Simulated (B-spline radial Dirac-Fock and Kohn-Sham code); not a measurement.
## Binding energies of Rf⁵⁹⁺ at several levels of theory

System: Rf⁵⁹⁺ in the configuration 1s2 2s2 2p6 3s2 3p6 3d10 4s2 4p6 4d9 (predicted ground configuration).

The density-functional columns are spherical, spin-unpolarised Dirac-Kohn-Sham results without Breit or QED terms: −ε is minus the orbital energy of the initial state and ΔSCF the difference of two total energies. The reference in the last column comes from ΔSCF Dirac-Fock with Breit, self-energy and vacuum polarisation, finite nucleus, configuration average. All numbers are from a radial atomic solver, in eV; a selection of levels is shown. The Kohn-Sham columns are given as differences from the reference. For the 1s level of heavy atoms much of the gap between ΔSCF and the reference is the Breit and QED part, -1146.4 eV here; for other levels the error of the functional can be larger.

```
level  LDA −ε − DF  LDA ΔSCF − DF  Dirac-Fock
   1s       +167.2        +1162.7    160086.6
   2s       -214.0          +11.0     34256.1
2p1/2       -109.9         +180.1     33253.2
2p3/2       -193.1          +20.7     26150.0
   3s       -152.3          -63.4     11398.0
3p1/2       -118.8          -23.4     10946.1
3p3/2       -121.5          -40.1      9208.4
3d3/2        -93.1           +1.5      8534.2
   4s        -77.5          -31.1      5138.7
4p1/2        -58.9          -11.6      4927.8
4p3/2        -62.0          -19.8      4363.3
   4d        -39.4           +4.0      3984.4
```

Values without a named source are computed, but for edge energies of neutral atoms, which are taken from tables.
